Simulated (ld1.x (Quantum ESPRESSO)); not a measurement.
**Pseudopotential generation for lanthanum (La): TM semilocal, PBE, scalar-relativistic.**

Input for ld1.x (Quantum ESPRESSO) 7.5:

```
&input
   title='La', zed=57., rel=1, dft='PBE', iswitch=3,
   config='[Xe] 4f0 5d1 6s1.5 6p0',
   nld=4, rlderiv=2.60, eminld=-10.0, emaxld=5.0, deld=0.04
 /
 &inputp
   pseudotype=1, tm=.true., lloc=1,
   nlcc=.true., rcore=0.90,
   file_pseudopw='La.pp', file_wfcaegen='ae.wfc', file_wfcncgen='nc.wfc'
 /
4
5S  1  0   2.00   0.00  2.40  2.40  0.0
4D  3  2  10.00   0.00  1.25  1.25  0.0
4F  4  3   0.00   0.00  0.95  0.95  0.0
5P  2  1   6.00   0.00  1.95  1.95  0.0
 &test
   configts(1)='4d10 4f0 5s2 5p6 5d1 6s1.5 6p0'
 /
```

Command:

```bash
ld1.x < La.in > La.out
```

Output (shortened: banner, matrices, multipoles, cross overlaps and the repeated all-electron block are left out):

```
Program LD1 v.7.5
     --------------------------- All-electron run ----------------------------

     La
     scalar relativistic calculation

     atomic number is 57.00
     dft =PBE   lsd =0 sic =0 latt =0  beta=0.20 tr2=1.0E-14
     Exchange-correlation= PBE
                           (   1   4   3   4   0   0   0)
     mesh =1253 r(mesh) = 100.17801 a.u. xmin = -7.00 dx = 0.01250
     1 Ry =  13.60569312 eV, c = 137.03599908

     n l     nl                  e(Ry)          e(Ha)          e(eV)
     1 0     1S 1( 2.00)     -2848.4683     -1424.2342    -38755.3860
     2 0     2S 1( 2.00)      -453.6189      -226.8094     -6171.7989
     2 1     2P 1( 6.00)      -406.5654      -203.2827     -5531.6037
     3 0     3S 1( 2.00)       -97.1853       -48.5926     -1322.2730
     3 1     3P 1( 6.00)       -82.1621       -41.0811     -1117.8726
     4 0     4S 1( 2.00)       -19.7894        -9.8947      -269.2482
     4 1     4P 1( 6.00)       -14.9046        -7.4523      -202.7872
     3 2     3D 1(10.00)       -60.5850       -30.2925      -824.3007
     5 0     5S 1( 2.00)        -3.0649        -1.5325       -41.7004
     5 1     5P 1( 6.00)        -1.8501        -0.9251       -25.1722
     4 2     4D 1(10.00)        -7.8376        -3.9188      -106.6359
     4 3     4F 1( 0.00)        -0.5234        -0.2617        -7.1214
     5 2     5D 1( 1.00)        -0.4184        -0.2092        -5.6930
     6 0     6S 1( 1.50)        -0.4369        -0.2185        -5.9446
     6 1     6P 1( 0.00)        -0.2428        -0.1214        -3.3028

     final scf error:  5.1E-15 reached in  24 iterations

     Etot =  -16986.401458 Ry,   -8493.200729 Ha, -231111.765506 eV

     Ekin =   17968.472649 Ry,    8984.236324 Ha,  244473.524746 eV
     Encl =  -41097.001923 Ry,  -20548.500962 Ha, -559153.196442 eV
     Eh   =    6548.175340 Ry,    3274.087670 Ha,   89092.464185 eV
     Exc  =    -406.047523 Ry,    -203.023762 Ha,   -5524.557996 eV

     normalization and overlap integrals

     s(1S/1S) =  1.000000  <r> =   0.0251  <r2> =    0.0009  r(max) =   0.0161
     s(2S/2S) =  1.000000  <r> =   0.1074  <r2> =    0.0136  r(max) =   0.0914
     s(2P/2P) =  1.000000  <r> =   0.0942  <r2> =    0.0108  r(max) =   0.0729
     s(3S/3S) =  1.000000  <r> =   0.2852  <r2> =    0.0929  r(max) =   0.2610
     s(3P/3P) =  1.000000  <r> =   0.2832  <r2> =    0.0930  r(max) =   0.2546
     s(4S/4S) =  1.000000  <r> =   0.6542  <r2> =    0.4826  r(max) =   0.6108
     s(4P/4P) =  1.000000  <r> =   0.6931  <r2> =    0.5459  r(max) =   0.6341
     s(3D/3D) =  1.000000  <r> =   0.2600  <r2> =    0.0797  r(max) =   0.2111
     s(5S/5S) =  1.000000  <r> =   1.5569  <r2> =    2.7213  r(max) =   1.4112
     s(5P/5P) =  1.000000  <r> =   1.8022  <r2> =    3.6775  r(max) =   1.5792
     s(4D/4D) =  1.000000  <r> =   0.7675  <r2> =    0.6830  r(max) =   0.6750
     s(4F/4F) =  1.000000  <r> =   1.1755  <r2> =    1.8474  r(max) =   0.7460
     s(5D/5D) =  1.000000  <r> =   2.8738  <r2> =    9.8081  r(max) =   2.1857
     s(6S/6S) =  1.000000  <r> =   4.2237  <r2> =   20.0604  r(max) =   3.6949
     s(6P/6P) =  1.000000  <r> =   5.4231  <r2> =   33.1911  r(max) =   4.6854

     ------------------------ End of All-electron run ------------------------

     --------------------- Generating NC pseudopotential ---------------------

      Generating local pot.: lloc=1, matching radius rcloc =   1.9500

      Computing core charge for nlcc:

       r > 0.91 : true rho core
       r < 0.91 : rho core = a sin(br)/r    a=  16.85  b=   2.92

      Integrated core pseudo-charge :   9.30

      Wfc   5S  rcut= 2.416  Using Troullier-Martins method

      Wfc   4D  rcut= 1.261  Using Troullier-Martins method

      Wfc   4F  rcut= 0.958  Using Troullier-Martins method

     ------------------- End of pseudopotential generation -------------------

     Computing logarithmic derivative in   2.58757

       Warning: n=3, l=1 expected 1 nodes, found 0
       Setting wfc to zero for this iteration
       (This warning will only be printed once per wavefunction)

     Computing logarithmic derivative in   2.58757
     Computing the partial wave expansion
     R is outside the sphere for l=    0 j= 0.00
       no projector for channel:   1
     R is outside the sphere for l=    2 j= 0.00
     R is outside the sphere for l=    3 j= 0.00

     ---------------------- Testing the pseudopotential ----------------------

     La
     scalar relativistic calculation

     atomic number is 57.00   valence charge is 21.00
     dft =PBE   lsd =0 sic =0 latt =0  beta=0.20 tr2=1.0E-14
     mesh =1253 r(mesh) = 100.17801 xmin = -7.00 dx = 0.01250

     n l     nl             e AE (Ry)        e PS (Ry)    De AE-PS (Ry)
     3 2     4D   1(10.00)       -7.83760       -7.83761        0.00002
     4 3     4F   1( 0.00)       -0.52342       -0.52316       -0.00025
     1 0     5S   1( 2.00)       -3.06493       -3.06493       -0.00000
     2 1     5P   1( 6.00)       -1.85012       -1.85013        0.00001
     4 2     5D   1( 1.00)       -0.41843       -0.40931       -0.00911  !
     2 0     6S   1( 1.50)       -0.43692       -0.50537        0.06845  !
     3 1     6P   1( 0.00)       -0.24275       -0.24275        0.00000

     eps = 5.8E-15  iter = 17

     Etot =  -16986.401458 Ry,   -8493.200729 Ha, -231111.765506 eV
     Etotps =  -388.264460 Ry,    -194.132230 Ha,   -5282.607098 eV

     Ekin =     203.758697 Ry,     101.879349 Ha,    2772.278303 eV
     Encl =    -579.827997 Ry,    -289.913998 Ha,   -7888.961791 eV
     Ehrt =     283.573594 Ry,     141.786797 Ha,    3858.215299 eV
     Ecxc =     -51.565696 Ry,     -25.782848 Ha,    -701.587034 eV
     (Ecc =     -13.796374 Ry,      -6.898187 Ha,    -187.709228 eV)
     Epseu=    -244.203059 Ry,    -122.101529 Ha,   -3322.551875 eV

     ---------------------- End of pseudopotential test ----------------------
```

The potential misses its own reference levels by up to 0.9 eV. ld1.x takes every shell without a wave as core, so the model core holds the 5d, 6s electrons as well and exchange and correlation see them twice. This cancels in the reference configuration, but the file is broken for other ones, and its errors say nothing about a proper core correction.

Generation and configuration tests took about 2.1 s on one core of a shared server CPU.

Transferability test of the new file with ld1.x, input:

```
&input
   title='La', zed=57., rel=1, dft='PBE', iswitch=2,
   config='[Xe] 4f0 5d1 6s1.5 6p0'
 /
 &test
   file_pseudo='La.pp', nconf=8,
   configts(1)='4d10 4f0 5s2 5p6 5d1 6s1.5 6p0',
   configts(2)='4d10 4f0 5s2 5p6 5d1 6s2 6p0',
   configts(3)='4d10 4f0 5s2 5p6 5d1 6s1 6p0',
   configts(4)='4d10 4f0 5s2 5p6 5d1 6s0 6p0',
   configts(5)='4d10 4f1 5s2 5p6 5d1 6s0 6p0',
   configts(6)='4d10 4f0 5s2 5p6 5d2 6s0 6p0',
   configts(7)='4d9 4f0 5s2 5p6 5d1 6s2 6p0',
   configts(8)='4d10 4f0 5s2 5p6 5d1 6s0 6p2'
 /
```

```bash
ld1.x < La.test.in > La.test.out
```

Pseudopotential blocks of its output, shortened (energy terms left out; the distinct warnings before each block abridged to one line each):

```
     Warning: n=3, l=1 expected 1 nodes, found 0
     ---------------------- Testing the pseudopotential ----------------------

     n l     nl             e AE (Ry)        e PS (Ry)    De AE-PS (Ry)
     3 2     4D   1(10.00)       -7.83760       -7.83761        0.00002
     4 3     4F   1( 0.00)       -0.52342       -0.52316       -0.00025
     1 0     5S   1( 2.00)       -3.06493       -3.06493       -0.00000
     2 1     5P   1( 6.00)       -1.85012       -1.85013        0.00001
     4 2     5D   1( 1.00)       -0.41843       -0.40931       -0.00911  !
     2 0     6S   1( 1.50)       -0.43692       -0.50537        0.06845  !
     3 1     6P   1( 0.00)       -0.24275       -0.24275        0.00000

     eps = 8.1E-15  iter = 22

     Etot =  -16986.401458 Ry,   -8493.200729 Ha, -231111.765506 eV
     Etotps =  -388.264461 Ry,    -194.132230 Ha,   -5282.607107 eV

     ---------------------- End of pseudopotential test ----------------------

          Warning: n=2, l=0 expected 1 nodes, found 0
     Warning: n=2, l=1 expected 0 nodes, found 1
     ---------------------- Testing the pseudopotential ----------------------

     n l     nl             e AE (Ry)        e PS (Ry)    De AE-PS (Ry)
     3 2     4D   1(10.00)       -7.63273       -7.59983       -0.03290  !
     4 3     4F   1( 0.00)       -0.31936       -0.28996       -0.02940  !
     1 0     5S   1( 2.00)       -2.86085       -2.83512       -0.02572  !
     2 1     5P   1( 6.00)       -1.64638       -1.62320       -0.02318  !
     4 2     5D   1( 1.00)       -0.22713       -0.19985       -0.02727  !
     2 0     6S   1( 2.00)       -0.27043       -0.31227        0.04184  !
     3 1     6P   1( 0.00)       -0.09935       -0.09935        0.00000

     eps = 3.1E-15  iter = 30

     Etot =  -16986.577802 Ry,   -8493.288901 Ha, -231114.164786 eV
     Etotps =  -388.468169 Ry,    -194.234084 Ha,   -5285.378693 eV
     dEtot_ae =      -0.176344 Ry
     dEtot_ps =      -0.203708 Ry,   Delta E=       0.027364 Ry

     ---------------------- End of pseudopotential test ----------------------

          ---------------------- Testing the pseudopotential ----------------------

     n l     nl             e AE (Ry)        e PS (Ry)    De AE-PS (Ry)
     3 2     4D   1(10.00)       -8.06279       -8.10325        0.04047  !
     4 3     4F   1( 0.00)       -0.74720       -0.78231        0.03511  !
     1 0     5S   1( 2.00)       -3.28849       -3.31888        0.03039  !
     2 1     5P   1( 6.00)       -2.07272       -2.09967        0.02695  !
     4 2     5D   1( 1.00)       -0.62537       -0.63796        0.01259  !
     2 0     6S   1( 1.00)       -0.61322       -0.71424        0.10102  !
     3 1     6P   1( 0.00)       -0.39689       -0.39689        0.00000

     eps = 9.1E-15  iter = 15

     Etot =  -16986.139335 Ry,   -8493.069668 Ha, -231108.199143 eV
     Etotps =  -387.960176 Ry,    -193.980088 Ha,   -5278.467103 eV
     dEtot_ae =       0.262123 Ry
     dEtot_ps =       0.304285 Ry,   Delta E=      -0.042162 Ry

     ---------------------- End of pseudopotential test ----------------------

          ---------------------- Testing the pseudopotential ----------------------

     n l     nl             e AE (Ry)        e PS (Ry)    De AE-PS (Ry)
     3 2     4D   1(10.00)       -8.56757       -8.71392        0.14636  !
     4 3     4F   1( 0.00)       -1.24715       -1.37352        0.12637  !
     1 0     5S   1( 2.00)       -3.78679       -3.89244        0.10565  !
     2 1     5P   1( 6.00)       -2.56638       -2.65886        0.09248  !
     4 2     5D   1( 1.00)       -1.08028       -1.14598        0.06570  !
     2 0     6S   1( 0.00)       -0.99383       -1.17451        0.18067  !
     3 1     6P   1( 0.00)       -0.73101       -0.73101        0.00000

     eps = 4.4E-15  iter = 22

     Etot =  -16985.339045 Ry,   -8492.669523 Ha, -231097.310637 eV
     Etotps =  -387.020410 Ry,    -193.510205 Ha,   -5265.680938 eV
     dEtot_ae =       1.062413 Ry
     dEtot_ps =       1.244050 Ry,   Delta E=      -0.181637 Ry

     ---------------------- End of pseudopotential test ----------------------

          ---------------------- Testing the pseudopotential ----------------------

     n l     nl             e AE (Ry)        e PS (Ry)    De AE-PS (Ry)
     3 2     4D   1(10.00)       -7.44651       -7.55588        0.10936  !
     4 3     4F   1( 1.00)       -0.26765       -0.35922        0.09157  !
     1 0     5S   1( 2.00)       -2.92139       -2.99325        0.07186  !
     2 1     5P   1( 6.00)       -1.76195       -1.84203        0.08008  !
     4 2     5D   1( 1.00)       -0.45137       -0.49972        0.04835  !
     2 0     6S   1( 0.00)       -0.51515       -0.21242       -0.30273  !
     3 1     6P   1( 0.00)       -0.32957       -0.32957        0.00000

     eps = 4.0E-15  iter = 23

     Etot =  -16986.068561 Ry,   -8493.034280 Ha, -231107.236206 eV
     Etotps =  -387.860371 Ry,    -193.930186 Ha,   -5277.109185 eV
     dEtot_ae =       0.332897 Ry
     dEtot_ps =       0.404090 Ry,   Delta E=      -0.071192 Ry

     ---------------------- End of pseudopotential test ----------------------

          ---------------------- Testing the pseudopotential ----------------------

     n l     nl             e AE (Ry)        e PS (Ry)    De AE-PS (Ry)
     3 2     4D   1(10.00)       -7.90526       -8.03869        0.13343  !
     4 3     4F   1( 0.00)       -0.59582       -0.70892        0.11309  !
     1 0     5S   1( 2.00)       -3.13920       -3.23410        0.09490  !
     2 1     5P   1( 6.00)       -1.93454       -2.01565        0.08110  !
     4 2     5D   1( 2.00)       -0.52696       -0.57790        0.05094  !
     2 0     6S   1( 0.00)       -0.54903       -0.22902       -0.32000  !
     3 1     6P   1( 0.00)       -0.34886       -0.34886        0.00000

     eps = 7.8E-15  iter = 25

     Etot =  -16986.134315 Ry,   -8493.067157 Ha, -231108.130831 eV
     Etotps =  -387.874615 Ry,    -193.937307 Ha,   -5277.302976 eV
     dEtot_ae =       0.267144 Ry
     dEtot_ps =       0.389846 Ry,   Delta E=      -0.122703 Ry

     ---------------------- End of pseudopotential test ----------------------

          ---------------------- Testing the pseudopotential ----------------------

     n l     nl             e AE (Ry)        e PS (Ry)    De AE-PS (Ry)
     3 2     4D   1( 9.00)       -9.01489       -8.85162       -0.16326  !
     4 3     4F   1( 0.00)       -1.50745       -1.37028       -0.13717  !
     1 0     5S   1( 2.00)       -3.75854       -3.69134       -0.06720  !
     2 1     5P   1( 6.00)       -2.46101       -2.35984       -0.10117  !
     4 2     5D   1( 1.00)       -0.84350       -0.77577       -0.06773  !
     2 0     6S   1( 2.00)       -0.71817       -0.83999        0.12182  !
     3 1     6P   1( 0.00)       -0.46612       -0.46612        0.00000

     eps = 4.4E-15  iter = 22

     Etot =  -16978.271998 Ry,   -8489.135999 Ha, -231001.158565 eV
     Etotps =  -380.251119 Ry,    -190.125560 Ha,   -5173.580038 eV
     dEtot_ae =       8.129460 Ry
     dEtot_ps =       8.013342 Ry,   Delta E=       0.116119 Ry

     ---------------------- End of pseudopotential test ----------------------

          BEWARE! Errors in PS-KS equations
     Warning: n=1, l=0 expected 0 nodes, found 1
     Warning: n=4, l=3 expected 0 nodes, found 1
     ---------------------- Testing the pseudopotential ----------------------

     n l     nl             e AE (Ry)        e PS (Ry)    De AE-PS (Ry)
     3 2     4D   1(10.00)       -7.79206       -8.71392        0.92186  !
     4 3     4F   1( 0.00)       -0.47602       -0.47602        0.00000
     1 0     5S   1( 2.00)       -3.01842       -3.89244        0.87402  !
     2 1     5P   1( 6.00)       -1.80091       -2.65886        0.85795  !
     4 2     5D   1( 1.00)       -0.34906       -1.14598        0.79692  !
     2 0     6S   1( 0.00)       -0.35240       -0.28187       -0.07053  !
     3 1     6P   1( 2.00)       -0.16785       -0.05035       -0.11749  !

     eps = 1.6E-15  iter = 41

     Etot =  -16986.221630 Ry,   -8493.110815 Ha, -231109.318817 eV
     Etotps =  -387.121117 Ry,    -193.560558 Ha,   -5267.051118 eV
     dEtot_ae =       0.179828 Ry
     dEtot_ps =       1.143344 Ry,   Delta E=      -0.963516 Ry

     ---------------------- End of pseudopotential test ----------------------
```
